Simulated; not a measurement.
Rg I, 111 electrons, occupied as [Rn] 5f14 6d10 7s1 (a chosen configuration; the ground configuration is not known).

Method: Dirac Kohn-Sham, revPBE, spin-unpolarised, spherical densities, finite nucleus; Fermi nuclear charge, rms radius 6.05 fm (estimated from 0.836 A^(1/3) + 0.57 fm); computed with a radial shooting solver on a logarithmic mesh with Libxc functionals.

Energy parts (eV):
| part | energy |
|---|---|
| total | -1257119.60 |
| kinetic | 1775840.27 |
| electron-nucleus | -3464478.69 |
| Hartree | 450329.50 |
| exchange-correlation | -18810.68 |

Orbitals (lengths in bohr, moments of r in powers of bohr; r(max) is where P^2 peaks; r(90%) holds 90 % of the orbital's charge):
orbital,occ.,eigenvalue (eV),r(90%),<r>,<r^2>,r(max)
1s1/2,2,-186715.6,0.0190,0.009997,0.0001456,0.005412
2s1/2,2,-37755.75,0.0662,0.04099,0.002070,0.03526
2p1/2,2,-36793.28,0.0559,0.03187,0.001336,0.02312
2p3/2,4,-26494.78,0.0735,0.04508,0.002484,0.03495
3s1/2,2,-10079.78,0.162,0.1085,0.01367,0.1014
3p1/2,2,-9603.690,0.154,0.1003,0.01193,0.09224
3p3/2,4,-7120.092,0.186,0.1239,0.01790,0.1152
3d3/2,4,-6367.279,0.165,0.1056,0.01311,0.08712
3d5/2,6,-5937.823,0.173,0.1120,0.01463,0.09276
4s1/2,2,-2855.542,0.334,0.2330,0.06153,0.2246
4p1/2,2,-2622.103,0.332,0.2284,0.05968,0.2188
4p3/2,4,-1917.616,0.391,0.2715,0.08382,0.2609
4d3/2,4,-1552.719,0.388,0.2630,0.07970,0.2469
4d5/2,6,-1437.767,0.404,0.2745,0.08660,0.2577
4f5/2,6,-958.6041,0.387,0.2539,0.07446,0.2110
4f7/2,8,-924.9318,0.394,0.2593,0.07749,0.2156
5s1/2,2,-726.8484,0.651,0.4622,0.2393,0.4483
5p1/2,2,-622.9775,0.667,0.4700,0.2485,0.4526
5p3/2,4,-423.3146,0.786,0.5552,0.3461,0.5320
5d3/2,4,-271.5861,0.849,0.5888,0.3929,0.5508
5d5/2,6,-243.1519,0.886,0.6146,0.4280,0.5734
5f5/2,6,-65.4401,1.09,0.7233,0.6101,0.6211
5f7/2,8,-59.6183,1.12,0.7411,0.6410,0.6338
6s1/2,2,-124.6320,1.34,0.9545,1.016,0.8944
6p1/2,2,-87.9653,1.46,1.023,1.172,0.9411
6p3/2,4,-48.0749,1.82,1.267,1.802,1.139
6d3/2,4,-8.0979,2.70,1.760,3.644,1.397
6d5/2,6,-5.3746,3.03,1.942,4.505,1.492
7s1/2,1,-8.3057,3.81,2.575,7.563,2.159
7p1/2,0,-2.2756,5.71,3.612,15.55,2.693

The highest occupied level is 6d5/2 at -5.375 eV. The electron density at the nucleus is 3.201e+07 e/bohr^3.

Run time: the run behind this took 0.22 s on one thread (processor not recorded).
